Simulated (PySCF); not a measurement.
ECD: `C[C@@H]1C[C@H]1S(C)(=O)=O`, C5H10O2S

Molfile (atoms numbered from 1):
```
C5H10O2S
     RDKit          3D

 18 18  0  0  0  0  0  0  0  0999 V2000
   -2.6232    0.4236   -0.4581 C   0  0  0  0  0  0  0  0  0  0  0  0
   -1.3520   -0.2977   -0.0936 C   0  0  2  0  0  0  0  0  0  0  0  0
   -0.5955    0.0572    1.1471 C   0  0  0  0  0  0  0  0  0  0  0  0
   -0.0339    0.4043   -0.1945 C   0  0  1  0  0  0  0  0  0  0  0  0
    1.3604   -0.5937   -0.7220 S   0  0  0  0  0  6  0  0  0  0  0  0
    2.7245   -0.0137    0.3308 C   0  0  0  0  0  0  0  0  0  0  0  0
    1.6809   -0.2721   -2.0854 O   0  0  0  0  0  0  0  0  0  0  0  0
    1.0928   -1.9680   -0.3959 O   0  0  0  0  0  0  0  0  0  0  0  0
   -2.5676    1.4702   -0.1673 H   0  0  0  0  0  0  0  0  0  0  0  0
   -2.7954    0.3691   -1.5308 H   0  0  0  0  0  0  0  0  0  0  0  0
   -3.4711   -0.0327    0.0489 H   0  0  0  0  0  0  0  0  0  0  0  0
   -1.3269   -1.3433   -0.3753 H   0  0  0  0  0  0  0  0  0  0  0  0
   -0.9605    0.8589    1.7724 H   0  0  0  0  0  0  0  0  0  0  0  0
   -0.1113   -0.7452    1.6830 H   0  0  0  0  0  0  0  0  0  0  0  0
    0.0307    1.4236   -0.5374 H   0  0  0  0  0  0  0  0  0  0  0  0
    3.5877   -0.6330    0.1230 H   0  0  0  0  0  0  0  0  0  0  0  0
    2.9285    1.0184    0.0792 H   0  0  0  0  0  0  0  0  0  0  0  0
    2.4230   -0.1198    1.3641 H   0  0  0  0  0  0  0  0  0  0  0  0
  1  2  1  0
  2  3  1  0
  3  4  1  0
  4  5  1  0
  5  6  1  0
  5  7  2  0
  5  8  2  0
  4  2  1  0
  1  9  1  0
  1 10  1  0
  1 11  1  0
  2 12  1  6
  3 13  1  0
  3 14  1  0
  4 15  1  1
  6 16  1  0
  6 17  1  0
  6 18  1  0
M  END
```

Method used: TDDFT LC-wPBE/def2-SVPD circular dichroism and optical rotation, one conformer, gas phase (PySCF 2.14.0). Geometry: GFN2-xTB.

The molecule is flexible and this is one conformer; a measurement averages over conformers.

Problem. Assign R or S to each stereocentre.

Solution. C2 R, C4 R.

Problem. Which excitations and rotatory strengths does the calculation give?

Solution. Rotatory strengths R in 10⁻⁴⁰ esu² cm², velocity form and length form (origin at the centre of mass); f in length form.
| state | E (eV) | λ (nm) | f | R (velocity) | R (length) | main |
| --- | --- | --- | --- | --- | --- | --- |
| 1 | 8.35 | 149 | 0.004 | +25.3 | +23.4 | HOMO→LUMO+4 0.26, HOMO→LUMO 0.22 |
| 2 | 8.83 | 140 | 0.082 | -47.1 | -45.3 | HOMO→LUMO 0.59 |
| 3 | 8.86 | 140 | 0.020 | +24.0 | +23.4 | HOMO−1→LUMO 0.28, HOMO−1→LUMO+3 0.21 |
| 4 | 8.96 | 138 | 0.055 | -30.2 | -30.7 | HOMO→LUMO+1 0.47, HOMO→LUMO+2 0.11 |
| 5 | 9.10 | 136 | 0.010 | -10.6 | -9.3 | HOMO→LUMO+7 0.14, HOMO→LUMO+2 0.12 |
| 6 | 9.21 | 135 | 0.033 | +22.0 | +20.8 | HOMO→LUMO+2 0.16, HOMO−2→LUMO 0.13 |
| 7 | 9.35 | 133 | 0.058 | +6.4 | +6.2 | HOMO−1→LUMO+1 0.10, HOMO−1→LUMO 0.09 |
| 8 | 9.39 | 132 | 0.008 | +12.7 | +12.9 | HOMO−1→LUMO+1 0.33 |
| 9 | 9.41 | 132 | 0.005 | +9.9 | +9.9 | HOMO−3→LUMO 0.25, HOMO−1→LUMO 0.15 |
| 10 | 9.49 | 131 | 0.053 | -26.5 | -25.3 | HOMO→LUMO+3 0.18 |
| 11 | 9.57 | 130 | 0.009 | +10.7 | +11.2 | HOMO→LUMO+1 0.11, HOMO−3→LUMO+2 0.11 |
| 12 | 9.62 | 129 | 0.008 | -15.5 | -11.3 | HOMO−3→LUMO+2 0.11 |

Among the states computed, the strongest CD band (largest |R|) is state 2. The largest dissymmetry factor in size, g = 4R/(D+G), with D and G the electric and magnetic dipole strengths, is +0.065 for state 1 (velocity form, f = 0.005), among bands with |R| over 0.5. The mirror image has the same energies and oscillator strengths and all R with the opposite sign.

Time and hardware: the PySCF run behind this (18 atoms in its input) took 1.9 min on one thread of Intel Xeon Platinum 8488C, with a peak memory of 1.1 GiB. The host was shared with other jobs, which can slow a run.
